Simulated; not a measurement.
Reactions of AlGaH5N (`[NH2][AlH][GaH2]`).

Isolated molecules relaxed with PBE0-D4/def2-TZVP; ΔE leaves out vibrations. CBS: MP2 limit from def2 TZ/QZ plus the TZ coupled-cluster correction, frozen cores. This one scheme is used for every species. Functionals use def2-TZVPP. For Br, Ga outer-core shells are correlated without core-valence functions, which leaves a few kJ/mol of doubt a bond. Scalar relativity is left out up to krypton. Each species was taken in one conformer, which may not be the lowest.

| reaction | B97M-V (kcal/mol) | r2SCAN-D4 (kcal/mol) | MP2/CBS(def2) (kcal/mol) | B2PLYP (kcal/mol) |
| --- | --- | --- | --- | --- |
| `[NH2][AlH][GaH2]` + CH₃SH → `C[S][GaH2]` + `[NH2][AlH2]` | -21.9 | -19.9 | -21.9 | -19.4 |
| `[NH2][AlH][GaH2]` + `B1CN1` → `[GaH2][N]1BC1` + `[NH2][AlH2]` | -14.3 | -11.5 | -14.8 | -12.8 |
| `[NH2][AlH][GaH2]` → `[NH2][GaH][AlH2]` | 11.0 | 11.1 | 10.0 | 10.8 |
| `[NH2][AlH][GaH2]` + CH₃NH₂ → `C[NH][AlH][NH2]` + `[GaH3]` | -16.7 | -15.3 | -16.8 | -15.6 |
| `[NH2][AlH][GaH2]` + HBr → `[NH2][AlH][Br]` + `[GaH3]` | -36.2 | -35.5 | -37.6 | -35.5 |
| `[NH2][AlH][GaH2]` + PH₃ → `[PH2][GaH2]` + `[NH2][AlH2]` | -9.8 | -7.7 | -9.0 | -7.2 |

(1) Give the CCSD(T)/CBS values in the same order. (Estimate.)

Largest T1 diagnostic: 0.015, for `[NH2][GaH][AlH2]`.

Results:

(1) The calculation gave: -19.4, -12.1, 10.0, -14.6, -34.8, -7.0 kcal/mol.

Wall-clock times of runs on species here (2 to 11 atoms): PBE0-D4/def2-TZVPP single point (14 runs), 0.35 to 5.5 s each; PBE0-D4/def2-TZVP vibrational analysis (13 runs), 3.5 s to 3.1 min each. They ran on 2 to 4 threads of various AMD EPYC, Arm Neoverse and Intel Xeon processors (where recorded). Some hosts were shared, and the program was a development build.
